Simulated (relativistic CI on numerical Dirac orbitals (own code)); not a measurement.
# Level scheme of Pa LV

Method of calculation: Dirac-Coulomb-Breit CI, separate exchange-only KLI orbitals for each configuration, model QED (radiative potential, 1s self-energy scaled to tabulated hydrogen-like ionisation energies), unscaled Slater integrals (own radial code, finite nucleus).

Configuration list (outside the closed core [Ar] 3d10): 4s2 4p6 4d, 4s2 4p6 4f, 4s2 4p5 4d2, 4s2 4p5 4d 4f, 4s 4p6 4d2, 4s 4p6 4d 4f, 4s2 4p6 5s, 4s2 4p6 5p, 4p6 4d3, 4p5 4d4, 4p5 4d3 4f, 4s 4p6 4f2, 4s 4p5 4f3, 4p6 4f3. Double excitations out of closed p, d and f shells are left out; levels of such configurations are missing from the list, as are those of other unlisted configurations, and high levels can miss mixing partners.

The lowest level is 4s2 4p6 4d 2D_3/2, with 100 % of that term; Hund's rules for 4s2 4p6 4d give 2D with J = 3/2, in agreement.

| No. | Configuration | Term | J | E (eV) | % | Lifetime (s) | jj configuration (%) |
| --- | --- | --- | --- | --- | --- | --- | --- |
| 1 | 4s2 4p6 4d | 2D | 3/2 | 0.000 | 100 |  | 4d3/2 (100) |
| 2 | 4s2 4p6 4d | 2D | 5/2 | 57.412 | 100 | 9.43e-07 | 4d5/2 (100) |
| 3 | 4p5 4d2(3F) | 4D° | 3/2 | 216.074 | 38 | 1.91e-10 | 4p3/2^3 4d3/2^2 (99) |
| 4 | 4p5 4d2(3F) | 4D° | 1/2 | 218.078 | 81 | 4.12e-11 | 4p3/2^3 4d3/2^2 (95) |
| 5 | 4p5 4d2(3F) | 4F° | 5/2 | 221.099 | 33 | 6.77e-11 | 4p3/2^3 4d3/2^2 (98) |
| 6 | 4p5 4d2(3F) | 2G° | 7/2 | 222.758 | 34 | 4.64e-08 | 4p3/2^3 4d3/2^2 (100) |
| 7 | 4p5 4d2(1S) | 2P° | 3/2 | 234.432 | 33 | 2.87e-10 | 4p3/2^3 4d3/2^2 (98) |
| 8 | 4p5 4d2(3F) | 4D° | 5/2 | 269.368 | 48 | 1.72e-09 | 4p3/2^3 4d3/2 4d5/2 (99) |
| 9 | 4p5 4d2(3F) | 4G° | 9/2 | 273.413 | 70 | 7.98e-07 | 4p3/2^3 4d3/2 4d5/2 (100) |
| 10 | 4p5 4d2(3F) | 4F° | 7/2 | 274.590 | 41 | 6.30e-11 | 4p3/2^3 4d3/2 4d5/2 (97) |
| 11 | 4p5 4d2(3F) | 4D° | 3/2 | 277.519 | 46 | 3.38e-11 | 4p3/2^3 4d3/2 4d5/2 (97) |
| 12 | 4p5 4d2(3P) | 4P° | 5/2 | 278.095 | 38 | 7.30e-11 | 4p3/2^3 4d3/2 4d5/2 (99) |
| 13 | 4p5 4d2(1G) | 2H° | 11/2 | 279.584 | 71 | 6.33e-04 | 4p3/2^3 4d3/2 4d5/2 (99) |
| 14 | 4p5 4d2(3F) | 2G° | 7/2 | 280.522 | 45 | 3.08e-09 | 4p3/2^3 4d3/2 4d5/2 (99) |
| 15 | 4p5 4d2(3P) | 2S° | 1/2 | 283.580 | 34 | 2.46e-07 | 4p3/2^3 4d3/2 4d5/2 (99) |
| 16 | 4p5 4d2(1G) | 2F° | 7/2 | 287.040 | 34 | 2.85e-10 | 4p3/2^3 4d3/2 4d5/2 (99) |
| 17 | 4p5 4d2(3P) | 4D° | 5/2 | 287.594 | 45 | 7.07e-11 | 4p3/2^3 4d3/2 4d5/2 (98) |
| 18 | 4p5 4d2(3P) | 4S° | 3/2 | 289.501 | 36 | 1.87e-10 | 4p3/2^3 4d3/2 4d5/2 (99) |
| 19 | 4p5 4d2(1G) | 2G° | 9/2 | 290.613 | 63 | 1.34e-05 | 4p3/2^3 4d3/2 4d5/2 (99) |
| 20 | 4p5 4d2(1G) | 2F° | 5/2 | 296.350 | 53 | 2.20e-12 | 4p3/2^3 4d3/2 4d5/2 (63) |
| 21 | 4p5 4d2(3F) | 2D° | 3/2 | 307.145 | 43 | 5.58e-13 | 4p3/2^3 4d3/2 4d5/2 (96) |
| 22 | 4p5 4d2(3P) | 2P° | 1/2 | 315.846 | 73 | 4.27e-13 | 4p3/2^3 4d3/2 4d5/2 (93) |
| 23 | 4s2 4p6 4f | 2F° | 7/2 | 328.619 | 48 | 5.44e-08 | 4p3/2^3 4d5/2^2 (52) |
| 24 | 4p5 4d2(3F) | 4G° | 11/2 | 330.541 | 71 | 5.47e-07 | 4p3/2^3 4d5/2^2 (99) |
| 25 | 4p5 4d2(1D) | 2D° | 5/2 | 334.519 | 54 | 5.47e-11 | 4p3/2^3 4d5/2^2 (99) |
| 26 | 4p5 4d2(3F) | 4F° | 9/2 | 337.282 | 49 | 4.54e-07 | 4p3/2^3 4d5/2^2 (99) |
| 27 | 4s2 4p6 4f | 2F° | 5/2 | 341.249 | 62 | 3.00e-13 | 4f5/2 (62) |
| 28 | 4p5 4d2(1D) | 2P° | 1/2 | 342.862 | 58 | 3.41e-11 | 4p3/2^3 4d5/2^2 (99) |
| 29 | 4p5 4d2(1D) | 2F° | 7/2 | 344.747 | 41 | 2.24e-11 | 4p3/2^3 4d5/2^2 (79) |
| 30 | 4p5 4d2(1S) | 2P° | 3/2 | 356.276 | 57 | 2.06e-09 | 4p3/2^3 4d5/2^2 (99) |
| 31 | 4s2 4p6 4f | 2F° | 7/2 | 363.963 | 29 | 5.84e-13 | 4p3/2^3 4d5/2^2 (66) |
| 32 | 4p5 4d2(3P) | 2P° | 3/2 | 369.613 | 53 | 5.07e-13 | 4p3/2^3 4d5/2^2 (95) |
| 33 | 4p5 4d2(3F) | 2D° | 5/2 | 372.197 | 53 | 3.78e-13 | 4p3/2^3 4d5/2^2 (94) |
| 34 | 4p5 4d2(3F) | 4G° | 5/2 | 503.919 | 47 | 4.36e-13 | 4p1/2 4p3/2^4 4d3/2^2 (99) |
| 35 | 4s2 4p5 4d 4f | 4G | 5/2 | 524.640 | 85 | 1.75e-11 | 4p3/2^3 4d3/2 4f5/2 (99) |
| 36 | 4p5 4d2(1S) | 2P° | 1/2 | 529.042 | 54 | 1.70e-13 | 4p1/2 4p3/2^4 4d3/2^2 (98) |
| 37 | 4s2 4p5 4d 4f | 4G | 7/2 | 534.552 | 44 | 9.19e-12 | 4p3/2^3 4d3/2 4f5/2 (91) |
| 38 | 4s2 4p5 4d 4f | 2I | 11/2 | 534.940 | 45 | 2.83e-11 | 4p3/2^3 4d3/2 4f5/2 (100) |
| 39 | 4p5 4d2(3F) | 2D° | 3/2 | 536.309 | 57 | 8.11e-14 | 4p1/2 4p3/2^4 4d3/2^2 (97) |
| 40 | 4s2 4p5 4d 4f | 4F | 3/2 | 536.431 | 42 | 1.78e-12 | 4p3/2^3 4d3/2 4f5/2 (97) |
| 41 | 4s2 4p5 4d 4f | 4D | 1/2 | 538.322 | 66 | 1.40e-12 | 4p3/2^3 4d3/2 4f5/2 (97) |
| 42 | 4s2 4p5 4d 4f | 2D | 5/2 | 539.179 | 29 | 1.85e-12 | 4p3/2^3 4d3/2 4f5/2 (93) |
| 43 | 4s2 4p5 4d 4f | 4H | 9/2 | 539.929 | 32 | 3.08e-11 | 4p3/2^3 4d3/2 4f5/2 (99) |
| 44 | 4s2 4p5 4d 4f | 2F | 7/2 | 543.033 | 30 | 1.57e-12 | 4p3/2^3 4d3/2 4f5/2 (98) |
| 45 | 4s2 4p5 4d 4f | 4F | 3/2 | 543.932 | 61 | 8.68e-13 | 4p3/2^3 4d3/2 4f5/2 (87) |

Energies count from the lowest computed level; ° marks odd parity; lifetimes are radiative, by E1, M1, E2, M2, E3 decay to levels of this space only. Percentages are summed over parent terms; the parents shown are those of the largest component, closed shells are left out there. Filled j subshells are mostly left out of the jj labels.

The mean weight of the leading LS term, summed over parents, in these 45 levels is 52 %, and that of the leading jj configuration (from the same eigenvectors) 94 %, so jj coupling describes them better and the LS labels are nominal.

At this charge energies of transitions that change n are usually good to better than 1 %, and those within a shell (Δn = 0) to a few per cent.

LS names give the leading component of a level, which can be under half, so a name can repeat, a term be missing and a line seem to break the LS rules.

Timing: the run behind this took 1.5 s (wall time) on one thread of Arm Neoverse V2. The host was shared with other jobs, which can slow a run.
